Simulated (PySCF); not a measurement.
CrO3, charge +1, doublet, geometry from GFN2-xTB (such geometries of metal compounds can be far from the true shape) (the multiplicity is a formal guess).

PySCF was given this input:
```python
from pyscf import gto, scf, dft

mol = gto.M(
    atom='''
Cr    0.14543431   -0.12779569   -0.17191362
O    -1.17708781   -0.91680410    0.07568815
O    -0.18914159    1.29012621   -0.72910492
O     0.92992647    0.01006494    1.16915765
''',
    basis='sto-3g',
    charge=1,
    spin=1,
    verbose=5,
)

mf = dft.UKS(mol)
mf.xc = 'mn15'
mf.kernel()
mf.analyze()
```

What does this run give for the HOMO energy, nuclear repulsion energy, <S^2>, number of basis functions, total energy?


```yaml
HOMO energy: -14.74 eV
nuclear_repulsion_energy: 235.2856 Eh
"<S^2>": 0.825
number_of_basis_functions: 33
total_energy: -1253.2004 Eh
```

These values belong to the state on which the SCF converged, which isn't shown to be the lowest.
